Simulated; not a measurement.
Results of a calculation; reference values are marked as such.
Species: Np65+. Configuration: [Ar] 3d10 (the NIST ground configuration). Level of theory: Dirac Kohn-Sham, PBE, spin-unpolarised, spherical densities, point nucleus (a radial shooting solver on a logarithmic mesh with Libxc functionals).

Unscreened Slater integrals over Kohn-Sham orbitals (hartree). Large and small components are both included. Empty in this configuration: 4s1/2.

\begin{tabular}{lr}
integral & value \\ \hline
F0(3d5/2,3d5/2) & 6.7633 \\
F2(3d5/2,3d5/2) & 3.4874 \\
F4(3d5/2,3d5/2) & 2.2537 \\
F0(3d5/2,3d3/2) & 6.8904 \\
F2(3d5/2,3d3/2) & 3.5244 \\
G2(3d5/2,3d3/2) & 3.4143 \\
G4(3d5/2,3d3/2) & 2.2048 \\
F0(3d5/2,3p3/2) & 6.2778 \\
F2(3d5/2,3p3/2) & 2.9931 \\
G1(3d5/2,3p3/2) & 3.1396 \\
G3(3d5/2,3p3/2) & 2.1097 \\
F0(3d5/2,3p1/2) & 6.7096 \\
G3(3d5/2,3p1/2) & 2.4177 \\
F0(3d5/2,4s1/2) & 4.0055 \\
G2(3d5/2,4s1/2) & 0.40236 \\
F0(3d3/2,3d3/2) & 7.0284 \\
F2(3d3/2,3d3/2) & 3.5741 \\
F0(3d3/2,3p3/2) & 6.3781 \\
F2(3d3/2,3p3/2) & 2.9764 \\
G1(3d3/2,3p3/2) & 3.0417 \\
G3(3d3/2,3p3/2) & 2.0428 \\
F0(3d3/2,3p1/2) & 6.8358 \\
G1(3d3/2,3p1/2) & 3.7729 \\
F0(3d3/2,4s1/2) & 4.0368 \\
G2(3d3/2,4s1/2) & 0.39421 \\
F0(3p3/2,3p3/2) & 6.0014 \\
F2(3p3/2,3p3/2) & 2.9702 \\
F0(3p3/2,3p1/2) & 6.3487 \\
G2(3p3/2,3p1/2) & 2.9272 \\
F0(3p3/2,4s1/2) & 3.9226 \\
G1(3p3/2,4s1/2) & 0.42286 \\
F0(3p1/2,3p1/2) & 6.7970 \\
F0(3p1/2,4s1/2) & 4.0269 \\
G1(3p1/2,4s1/2) & 0.42197 \\
F0(4s1/2,4s1/2) & 3.2239 \\
\end{tabular}

The run behind this took 0.07 s on one thread (processor not recorded).
